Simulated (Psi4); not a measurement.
Here is a job for Psi4.
```
memory 2 GB

molecule mol {
-1 1
  C    -1.055288   -0.067338    0.000000
  O    -0.835098   -1.261681    0.000000
  O    -0.124079    0.903369    0.000000
  H    -2.052439    0.391126    0.000000
  C     1.232820    0.413815    0.000000
  H     1.417042   -0.189644    0.889397
  H     1.417042   -0.189644   -0.889397
}

set basis pcseg-1
set reference rhf

energy('ccsd(t)')
print_variables()
```

Q: What does this run give for the nuclear repulsion energy, coupled-cluster correlation energy (without the perturbative part), number of basis functions?

A: 
| Item | Result |
|---|---|
| nuclear repulsion energy | 114.0817 Eh |
| coupled-cluster correlation energy (without the perturbative part) | -0.6731 Eh |
| number of basis functions | 71 |

A gas-phase anion may not be bound at this level; its values then depend on the basis.
